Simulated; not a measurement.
Reactions of `C[B]([SiH3])[SnH3]`.

Program: an electronic-structure code. Geometries: PBE0-D4/def2-TZVP. ΔE: electronic, gas phase. CBS: MP2 limit from def2 TZ/QZ plus the TZ coupled-cluster correction, frozen cores. def2 core potentials past Kr. For Ge, Sn outer-core shells are correlated without core-valence functions, which leaves a few kJ/mol of doubt a bond. Scalar relativity is left out up to krypton. Each species was taken in one conformer, which may not be the lowest.

Problem. Order these by ΔE at CCSD(T)/CBS, lowest first. (Best estimate.)
A. `C[B]([SiH3])[SnH3]` + `C[SiH2]N` → `C[SiH2][NH][SnH3]` + `CB[SiH3]`
B. `C[B]([SiH3])[SnH3]` + `FC[SiH3]` → `CB[SiH3]` + `F[CH]([SiH3])[SnH3]`
C. `C[B]([SiH3])[SnH3]` + `[BH2][AlH][OH]` → `B[B]([SiH3])[SnH3]` + `[CH3][AlH][OH]`
D. `C[B]([SiH3])[SnH3]` + `CC(=O)[SiH3]` → `CB([SiH3])[SiH3]` + `C[C](=O)[SnH3]`
E. `C[B]([SiH3])[SnH3]` + `C[SiH]1[CH2][GeH2]1` → `C[B](C)[SnH3]` + `[SiH3][SiH]1[CH2][GeH2]1`
F. `C[B]([SiH3])[SnH3]` + `CBNC` → `CBB(C)[SiH3]` + `C[NH][SnH3]`

Solution. C (-67.8 kJ/mol), E (-34.2 kJ/mol), A (-5.0 kJ/mol), D (+18.7 kJ/mol), B (+28.1 kJ/mol), F (+166.3 kJ/mol).

Largest T1 diagnostic: 0.016, for `B[B]([SiH3])[SnH3]`.

Wall times of runs on species here: PBE0-D4/def2-TZVP vibrational analysis (11 runs), 46 s to 6.5 min each. They ran on 2 to 4 threads of various AMD EPYC, Arm Neoverse and Intel Xeon processors (where recorded), plus one NVIDIA H100 GPU for one of the runs. Some shared hosts and GPUs; development build.
